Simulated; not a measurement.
Reactions of `[BH2][GeH2][SiH3]`.

Calculated with an electronic-structure code (gas phase, PBE0-D4/def2-TZVP geometries, no zero-point term in ΔE). CCSD(T)/CBS is the MP2 limit (def2-TZVPP, def2-QZVPP) plus CCSD(T) − MP2 in def2-TZVPP, frozen cores. This one scheme is used for every species. Double bonds are as drawn, so ΔE can hold a change between cis and trans. Functionals use def2-TZVPP. For Ga, Ge outer-core shells are correlated without core-valence functions, which leaves a few kJ/mol of doubt a bond. Scalar relativity is left out up to krypton. One conformer a species, not always the lowest. Close contacts that the SMILES don't draw, and that count in the energies: O···B 1.66 Å in `BC(O)O`; Cl···B 2.23 Å in `B/C(C)=C(/B)Cl`.

```
                                                                                    reaction  B2PLYP (kcal/mol)  HF/CBS(def2) (kcal/mol)  r2SCAN-D4 (kcal/mol)  ωB97M-V (kcal/mol)  CCSD(T)/CBS(def2) (kcal/mol)
                             `[BH2][GeH2][SiH3]` + `CSC(O)O` → `C[S][GeH2][SiH3]` + `BC(O)O`              -18.4                    -12.1                 -19.4               -19.0                         -17.0
                                   `[BH2][GeH2][SiH3]` + `BNCC` → `BN(B)CC` + `[SiH3][GeH3]`              -25.5                    -27.6                 -24.3               -26.1                         -24.8
                                             `[BH2][GeH2][SiH3]` + H₂ → `[SiH3][GeH3]` + BH₃               -6.1                    -12.7                  -3.1                -5.4                          -3.9
             `[BH2][GeH2][SiH3]` + `O[SiH2][GeH2][F]` → `BO[SiH2][GeH2][F]` + `[SiH3][GeH3]`              -35.2                    -39.4                 -33.0               -34.4                         -32.9
                                        `[BH2][GeH2][SiH3]` + H₂O → `[OH][GeH2][SiH3]` + BH₃               -4.9                     -9.7                  -2.4                -3.8                          -1.7
                               `[BH2][GeH2][SiH3]` + `F[SiH3]` → `F[SiH2][GeH2][SiH3]` + BH₃               -3.1                     -3.4                  -3.2                -3.6                          -3.0
                                        `[BH2][GeH2][SiH3]` + H₂O → `[BH2][GeH2][OH]` + SiH₄               -1.0                     -6.1                   1.9                 0.2                           2.0
                           `[BH2][GeH2][SiH3]` + `O[SiH2]F` → `[BH2][GeH2][O][SiH2]F` + SiH₄               -4.1                    -10.9                  -1.2                -3.2                          -2.5
`[BH2][GeH2][SiH3]` + `[OH][Ga]([Cl])[O][SiH3]` → `B[O][Ga]([Cl])[O][SiH3]` + `[SiH3][GeH3]`              -34.3                    -37.4                 -32.9               -34.4                         -32.3
                     `[BH2][GeH2][SiH3]` + `B/C(C)=C/Cl` → `B/C(C)=C(/B)Cl` + `[SiH3][GeH3]`               -3.6                     -0.2                  -6.0                -5.6                          -2.6
```

Largest T1 diagnostic: 0.014, for `B[O][Ga]([Cl])[O][SiH3]`.

Wall-clock times of runs on species here (2 to 14 atoms): PBE0-D4/def2-TZVPP single point (23 runs), 0.05 to 6.5 s each on 2 to 4 threads, plus one NVIDIA H100 GPU for one of the runs; B97M-V/def2-TZVPP single point (14 runs), 0.15 to 13 s each on 2 to 4 threads, plus one NVIDIA H100 GPU for one of the runs; CCSD(T)/def2-QZVPP single point (5 runs), 0.15 to 13 s each on 2 threads; PBE0-D4/def2-TZVP relaxation (23 runs), 0.15 s to 2.6 min each on 2 to 4 threads, plus one NVIDIA H100 GPU for 2 of the runs; MP2/def2-QZVPP single point (18 runs), 5.5 to 37 s each on 2 to 4 threads, plus one NVIDIA H100 GPU for 2 of the runs; CCSD(T)/def2-TZVPP single point (23 runs), 0.1 s to 15 min each on 2 to 4 threads, plus one NVIDIA H100 GPU for 2 of the runs. They ran on various AMD EPYC, Arm Neoverse and Intel Xeon processors (where recorded). Some hosts and some GPUs were shared with other jobs. The program was a development build.
